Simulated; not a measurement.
Correlation energies from several functionals, in hartree. Species: Au [Xe] 4f14 5d10 6s1; Si2+ [Ne] 3s2; Os3+ [Xe] 4f14 5d5; Ac+ [Rn] 7s2; Zr4+ [Kr]. Method: non-relativistic Kohn-Sham, LDA (Slater exchange, Perdew-Wang correlation), spin-polarised, spherical densities, point nucleus; computed with a radial shooting solver on a logarithmic mesh with Libxc functionals. Every spin shell is full or empty, so the densities are truly spherical. Functionals are evaluated on that one density, not self-consistently.

| functional | Au | Si2+ | Os3+ | Ac+ | Zr4+ |
|---|---|---|---|---|---|
| PW92 | -8.2047 | -0.96731 | -7.6541 | -9.2526 | -3.4738 |
| VWN5 | -8.2383 | -0.97194 | -7.6865 | -9.2888 | -3.4895 |
| PZ | -8.2107 | -0.96508 | -7.6535 | -9.2642 | -3.4721 |
| Chachiyo | -8.1137 | -0.94999 | -7.5661 | -9.1554 | -3.4273 |
| PBE | -4.8321 | -0.43236 | -4.4702 | -5.4619 | -1.8539 |
| LYP | -4.2844 | -0.49764 | -3.9631 | -4.7862 | -1.8260 |
| P86 | -5.4282 | -0.49407 | -5.0183 | -6.1489 | -2.1128 |
| PW91 | -5.1821 | -0.47919 | -4.8035 | -5.8590 | -2.0172 |
| AM05 | -7.7295 | -0.87089 | -7.2114 | -8.7299 | -3.2174 |
| OP (B88) | -4.1986 | -0.47886 | -3.8817 | -4.6909 | -1.7764 |
| TPSS | -4.8288 | -0.43710 | -4.4658 | -5.4600 | -1.8572 |
| revTPSS | -4.8703 | -0.44941 | -4.5013 | -5.5072 | -1.8812 |
| r2SCAN | -4.8899 | -0.44173 | -4.5193 | -5.5333 | -1.8601 |
| B95 | -5.9813 | -0.51690 | -5.5513 | -6.8207 | -2.2735 |
| Tao-Mo | -4.7234 | -0.39274 | -4.3671 | -5.3448 | -1.7767 |

Time and hardware: 5 timed runs behind this took 0.12 to 0.34 s of wall time each (median 0.3 s), on one thread (processor not recorded).
